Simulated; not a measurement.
Program: an electronic-structure code. Geometries: PBE0-D4/def2-TZVP. ΔE: electronic, gas phase. CCSD(T)/CBS adds triple-zeta CCSD(T) − MP2 to the extrapolated MP2 energy (def2 sets, frozen cores). Functionals use def2-TZVPP. One conformer a species, not always the lowest.

`CC(C)S[SiH3]` + `S[SiH]1CO1` → `[SiH3]S[SiH]1CO1` + `CC(C)S`  (ligand exchange at the Si–S bond)

(1) Is it downhill or uphill in electronic energy at CCSD(T)/CBS, and by how much? (An estimate is asked.)

(2) What do these levels give: B2PLYP, PBE, r2SCAN, CCSD/def2-TZVPP, CCSD(T)/def2-TZVPP, MP2/CBS(def2)? (Estimate.)

Largest T1 diagnostic among the species: 0.013.

Answers

(1) The calculation gave: Downhill: ΔE = -0.06 eV.

(2) Computed: B2PLYP -0.07, PBE -0.06, r2SCAN -0.06, CCSD/def2-TZVPP -0.07, CCSD(T)/def2-TZVPP -0.07, MP2/CBS(def2) -0.07 eV.

Wall-clock times of runs on species here: PBE0-D4/def2-TZVP vibrational analysis (2 runs), 93 to 96 s each. They ran on 2 to 4 threads of Arm Neoverse V2 (where recorded). Some shared hosts; development build.
